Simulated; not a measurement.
An input meant for the cluster KI2⁻ (charge -1, singlet; atoms displaced at random, 0.08 Å in each coordinate).

```yaml
crystal:
  periodic: [false, false, false]
  atoms:
    - {symbol: K, position_ang: [-0.003537, -0.113060, -0.046995]}
    - {symbol: I, position_ang: [-0.701517, -1.936876, -2.303741]}
    - {symbol: I, position_ang: [0.046463, -0.063060, -0.046995]}
basis:
  gaussian: {orbitals: STO-3G}
total_charge: -1
hamiltonian: {xc: {name: CAM-B3LYP}, dispersion: d4}
output: {forces: true}
```

```sh
$ dft run in.yaml --threads 4 --pin off --events-out ev --progress --plain --max-ram 3916MiB
```

Output, abridged:

```
Functional definition: CAM-B3LYP
  name "CAM-B3LYP"
  cite "Yanai, Tew & Handy, Chem. Phys. Lett. 393, 51 (2004) doi:10.1016/j.cplett.2004.06.011"
  cite "Iikura, Tsuneda, Yanai & Hirao, J. Chem. Phys. 115, 3540 (2001) doi:10.1063/1.1383587"
  cite "Becke, Phys. Rev. A 38, 3098 (1988) doi:10.1103/PhysRevA.38.3098"
  cite "Lee, Yang & Parr, Phys. Rev. B 37, 785 (1988) doi:10.1103/PhysRevB.37.785"
  cite "Vosko, Wilk & Nusair, Can. J. Phys. 58, 1200 (1980) doi:10.1139/p80-159"
  parameter alpha = 0.19
  parameter beta = 0.46
  parameter omega = 0.33/bohr
  parameter ac = 0.81
  # Exact exchange under (alpha + beta erf(omega r))/r, Becke's under what is left of 1/r.
  exchange = (1 - alpha - beta)*b88_x + beta*b88_x_sr(omega) + alpha*exact_x + beta*exact_x_lr(omega)
  correlation = (1 - ac)*vwn5_c + ac*lyp_c
741 factors; integrals over basis functions are off by at most 5.9e-5 eV
138 factors; integrals over basis functions are off by at most 9.7e-7 eV
mean field evaluation 1: about -270831.0576 eV, gradient 5.5e2 eV
mean field evaluation 2: about -271014.9770 eV, gradient 1.5e2 eV
mean field evaluation 4: about -271047.9907 eV, gradient 2.8e0 eV
mean field evaluation 8: about -271048.0946 eV, gradient 1.2e-1 eV
a density is far from that of the atoms, so the factors are made again for it
825 factors; integrals over basis functions are off by at most 2.8e-5 eV
139 factors; integrals over basis functions are off by at most 4.8e-7 eV
mean field evaluation 16: about -271048.0897 eV, gradient 1.6e-3 eV
mean field -271048.08966532 eV, -9960.8335722068 hartree, gradient 5.8e-6 eV, S^2 0.000000; 0 other end points of the search recorded, 0 dependent functions left out
the calculation of the forces begins
reference -271048.08973969 eV, -9960.8335749397 hartree; 63, 63 occupied and 4, 4 virtual orbitals, 825 factors
Total energy: -271048.19740444 eV, -9960.8375315464 hartree
Atom 0 at    -0.003537    -0.113060    -0.046995 Å, force -1771700.910081 -1771711.341129   -20.909108 eV/Å
Atom 1 at    -0.701517    -1.936876    -2.303741 Å, force    -1.771908    -3.741648    -3.948357 eV/Å
Atom 2 at     0.046463    -0.063060    -0.046995 Å, force 1771702.681990 1771715.082777    24.857465 eV/Å
Dipole moment:     0.524731     0.805121     0.562045 e Å
```

In this input one atom was put on top of another. The run converged. The result belongs to that input, not to the species as meant.

The highest occupied level of an anion often lies above zero with these methods, and sets without diffuse functions describe the outer electron poorly.

Timing: a run of the calculation behind this (3 atoms in its input) took 2.7 s of wall time on 4 threads of AMD EPYC 7B13. The host was shared, so the time is rough. The program was a development build.
